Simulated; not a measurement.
Isolated molecules relaxed with PBE0-D4/def2-TZVP; ΔE leaves out vibrations. CBS: MP2 limit from def2 TZ/QZ plus the TZ coupled-cluster correction, frozen cores. This one scheme is used for every species. One conformer a species, not always the lowest.

`F[SiH2]C[SiH](F)F` + `[AlH2][SiH3]` → `F[SiH](F)[SiH3]` + `F[SiH2][CH2][AlH2]`  (redistribution)

```
             species  MP2/CBS(def2) energy (Eh)
 `F[SiH2]C[SiH](F)F`                 -918.74975
      `[AlH2][SiH3]`                 -534.01073
   `F[SiH](F)[SiH3]`                 -780.21113
`F[SiH2][CH2][AlH2]`                 -672.54354
```

(1) Work out ΔE.

Largest T1 diagnostic among the species: 0.013.

## Answers

(1) ΔE = (-780.21113) + (-672.54354) − (-918.74975) − (-534.01073) = 0.00581 Eh = +15.3 kJ/mol. CCSD(T)/CBS gives +18.1 kJ/mol.

At CCSD(T), def2-SVP lies +4.5 kJ/mol from the extrapolated value and def2-TZVPP +2.3 kJ/mol. From PBE to PBE0 (25 % exact exchange), in def2-TZVPP and without D4, ΔE moves by +3.5 kJ/mol.

Wall times of runs on species here (7 to 11 atoms): PBE0-D4/def2-TZVPP single point (4 runs), 1.7 to 4.3 s each; PBE0-D4/def2-TZVP vibrational analysis (4 runs), 44 s to 2.9 min each. They ran on 2 to 4 threads of Arm Neoverse V1 or Intel Xeon at 2.6 GHz (where recorded). Some hosts were shared, and the program was a development build.
